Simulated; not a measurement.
`FB[SiH2]S` + `OCF` → `FBOCF` + `[SiH3]S`  (cleavage of the B–Si bond)

Isolated molecules relaxed with PBE0-D4/def2-TZVP; ΔE leaves out vibrations. CCSD(T)/CBS is the MP2 limit (def2-TZVPP, def2-QZVPP) plus CCSD(T) − MP2 in def2-TZVPP, frozen cores. Functionals use def2-TZVPP. Each species was taken in one conformer, which may not be the lowest.

CCSD(T)/CBS gives -167.6 kJ/mol.

**Question.** Another level gave -166.8 kJ/mol. Which?
A. PBE0-D4/def2-TZVPP
B. ωB97X-V/def2-TZVPP
C. r2SCAN0/def2-TZVPP
D. SCS-MP2/def2-TZVPP

**Answer.** B. ωB97X-V -166.8, PBE0-D4 -159.5, SCS-MP2/def2-TZVPP -175.7, r2SCAN0 -171.4 kJ/mol.

Largest T1 diagnostic among the species: 0.014.

At CCSD(T), def2-SVP lies −19.5 kJ/mol from the extrapolated value and def2-TZVPP −3.0 kJ/mol. In def2-TZVPP, CCSD(T) changes the Hartree–Fock value by +15.3 kJ/mol (the triples alone add +1.7 kJ/mol) and MP2 changes it by +10.3 kJ/mol.

CCSD(T)/CBS has its own doubt, a few kJ/mol and more with outer-core shells, so smaller differences from it don't rank the levels.

Wall times of runs on species here (6 to 8 atoms): CCSD(T)/def2-SVP single point (4 runs), 0.45 to 7.5 s each; PBE0-D4/def2-TZVP vibrational analysis (4 runs), 24 s to 2.9 min each. They ran on 2 threads of Arm Neoverse N1 or Arm Neoverse V1 (where recorded). Some hosts were shared, so the times are rough. The program was a development build.
